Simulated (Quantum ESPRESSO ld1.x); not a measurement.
Results of a calculation; reference values are marked as such.
Fr+, configuration [Xe] 4f14 5d8 6s2 6p6 7p2 (not the ground configuration).

Level of theory: Dirac Kohn-Sham, BLYP, spin-unpolarised, spherical densities, point nucleus; open shells fill j = l - 1/2 first (ld1.x of Quantum ESPRESSO 7.5).

Energy parts (eV):
| part | energy |
|---|---|
| total | -661918 |
| kinetic | 789951 |
| electron-nucleus | -1688563 |
| Hartree | 248472 |
| exchange-correlation | -11778 |

Orbitals (lengths in bohr, moments of r in powers of bohr):
orbital,occ.,eigenvalue (eV),<r^4>
1s1/2,2,-101251,2.618e-07
2s1/2,2,-18529.0,0.00003654
2p1/2,2,-17831.4,0.00002125
2p3/2,4,-14920.5,0.00003693
3s1/2,2,-4592.27,0.001308
3p1/2,2,-4276.73,0.001121
3p3/2,4,-3616.12,0.001680
3d3/2,4,-3107.82,0.001081
3d5/2,6,-2970.21,0.001217
4s1/2,2,-1133.22,0.02750
4p1/2,2,-993.787,0.02849
4p3/2,4,-826.562,0.04152
4d3/2,4,-602.006,0.04546
4d5/2,6,-570.900,0.05062
4f5/2,6,-277.256,0.06197
4f7/2,8,-269.618,0.06543
5s1/2,2,-249.051,0.5459
5p1/2,2,-197.513,0.6807
5p3/2,4,-160.820,1.001
5d3/2,4,-85.7398,1.891
5d5/2,4,-80.4290,2.127
6s1/2,2,-46.6915,13.33
6p1/2,2,-32.1809,21.96
6p3/2,4,-25.9983,34.16
6d3/2,0,-9.6090,176.4
6d5/2,0,-9.1086,203.1
7s1/2,0,-9.8520,435.9
7p1/2,2,-6.7571,901.9
7p3/2,0,-5.8933,1303

The highest occupied level is 7p1/2 at -6.757 eV. The configuration is held as typed, so some empty levels lie below it. Summed over all electrons, <r^2> = 104.3 bohr^2, which gives a Langevin (diamagnetic) susceptibility term of -82.6 x 10^-6 cm^3/mol. The density falls to 0.001 e/bohr^3 at r = 5.59 bohr.

Time and hardware: the run behind this took 0.85 s of wall time on one thread (processor not recorded).
